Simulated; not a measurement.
Results of a calculation; reference values are marked as such.
Orbital eigenvalues (eV) of neutral polonium, [Hg] 6p4, of relativity; Dirac values are averaged over j with weights 2j + 1. Spin-unpolarised spherical Kohn-Sham, PBE, point nucleus unless stated (finite: rms radius 5.5628 fm), a radial shooting solver on a logarithmic mesh with Libxc functionals. A level marked "c x" has the speed of light scaled by that factor and shares open shells by 2j + 1; other Dirac levels either fill j = l - 1/2 first or share by 2j + 1.

| shell | non-rel. |
|---|---|
| 3s | -3397.1 |
| 3p | -3154.2 |
| 3d | -2700.9 |
| 4s | -774.67 |
| 4p | -666.89 |
| 4d | -467.46 |
| 4f | -195.76 |
| 5s | -136.86 |
| 5p | -99.466 |
| 5d | -37.651 |
| 6s | -13.194 |
| 6p | -5.7719 |

Give the values at the level "Dirac, c x 2".

Answer. 
shell  Dirac, c x 2  change of magnitude (%)
3s          -3537.8                    +4.14
3p          -3210.4                    +1.78
3d          -2696.2                    -0.17
4s          -810.14                    +4.58
4p          -679.88                    +1.95
4d          -465.34                    -0.45
4f          -190.14                    -2.87
5s          -143.79                    +5.06
5p          -101.19                    +1.74
5d          -36.576                    -2.86
6s          -13.878                    +5.18
6p          -5.7492                    -0.39

Of two timed runs behind this, the shorter took 0.14 s of wall time and the longer 0.21 s, on one thread (processor not recorded).
